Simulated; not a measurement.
Reactions of C₃H₅NO (`COC1=NC1`).

Calculated with an electronic-structure code (gas phase, PBE0-D4/def2-TZVP geometries, no zero-point term in ΔE). CBS: MP2 limit from def2 TZ/QZ plus the TZ coupled-cluster correction, frozen cores. This one scheme is used for every species. Elements past krypton have def2 core potentials. For Te outer-core shells are correlated without core-valence functions, which leaves a few kJ/mol of doubt a bond. One conformer a species, not always the lowest.

**Question.** Order these by ΔE at CCSD(T)/CBS, lowest first. (Best estimate.)
A. `COC1=NC1` → `N=CC1CO1`
B. `COC1=NC1` → `NCC=C=O`
C. `COC1=NC1` → `CC(O)C#N`
D. `COC1=NC1` + H₂Te → `[TeH]C1=NC1` + CH₃OH
E. `COC1=NC1` + H₂S → `SC1=NC1` + CH₃OH

**Answer.** C (-185.3 kJ/mol), B (-119.8 kJ/mol), A (-55.3 kJ/mol), D (-11.4 kJ/mol), E (+1.4 kJ/mol).

Largest T1 diagnostic: 0.014, for `NCC=C=O`.

Wall times of runs on species here: PBE0-D4/def2-TZVP vibrational analysis (9 runs), 1.5 s to 3 min each. They ran on 2 threads of various AMD EPYC, Arm Neoverse and Intel Xeon processors (where recorded). Some shared hosts; development build.
